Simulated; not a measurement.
Pulling on the Cd1–F2 bond in CdFI (SMILES [F][Cd][I]) (multiplicity 1 held, fragments rigid). Energies count from the point at 1.953 Å.
Geometry at that point (charge 0, multiplicity 1):
```xyz
3

Cd     0.0000     0.0000    -1.0853
F      0.0000     0.0000    -3.0387
I      0.0000     0.0000     1.4989
```

R- and RO- levels are restricted; in cc, def2 and unpolarised 6-31G sets they are followed outwards from rest. Unrestricted levels (U-) break spin symmetry where that is lower. Active spaces are followed from a long bond inwards. Curves can end on different states.

Cores are frozen in the correlated methods. Filled d and f shells under p-block atoms count as core.

The values were computed with an electronic-structure code (Gaussian orbitals).  In def2 rows elements past Kr take small-core potentials, without spin–orbit coupling.

| level | energy at R = 6.251 Å (kJ/mol) |
|---|---|
| U-HF/def2-SVP | 260.0 |
| R-SCS-MP2/def2-SVP | 489.1 |
| R-CCSD(T)/def2-SVP | -661.0 |
| U-CCSD(T)/def2-SVP | 397.9 |
| CASSCF(6,4)/def2-SVP | 325.8 |
| SC-NEVPT2 on CASSCF(6,4)/def2-SVP | ___ |
| FIC-NEVPT4(SD) on CASSCF(6,4)/def2-SVP | 396.5 |
| FIC-MRCISD on CASSCF(6,4)/def2-SVP | ___ |
| FIC-MRCISD+Q on CASSCF(6,4)/def2-SVP | 396.7 |

The R-CCSD(T) value of -661.0 kJ/mol is a failure of the method, not the energy of the stretched bond: on a closed-shell reference, coupled cluster breaks down as the bond breaks, and its curve turns over.

What belongs in the gaps?


- SC-NEVPT2 on CASSCF(6,4)/def2-SVP, energy at R = 6.251 Å (kJ/mol): 412.8
- FIC-MRCISD on CASSCF(6,4)/def2-SVP, energy at R = 6.251 Å (kJ/mol): 386.0

Doubts at one or more of the structures used: a spin-contaminated determinant (U-HF/def2-SVP, U-CCSD(T)/def2-SVP); a restricted determinant that unrestricted orbitals would lower (R-SCS-MP2/def2-SVP, R-CCSD(T)/def2-SVP); other coupled-cluster roots lie near (R-CCSD(T)/def2-SVP); T1 above 0.05 (R-CCSD(T)/def2-SVP); active orbitals that take no part (CASSCF(6,4)/def2-SVP, SC-NEVPT2 on CASSCF(6,4)/def2-SVP, FIC-NEVPT4(SD) on CASSCF(6,4)/def2-SVP, FIC-MRCISD on CASSCF(6,4)/def2-SVP, FIC-MRCISD+Q on CASSCF(6,4)/def2-SVP).

The program is a quantum-chemistry and plane-wave code.
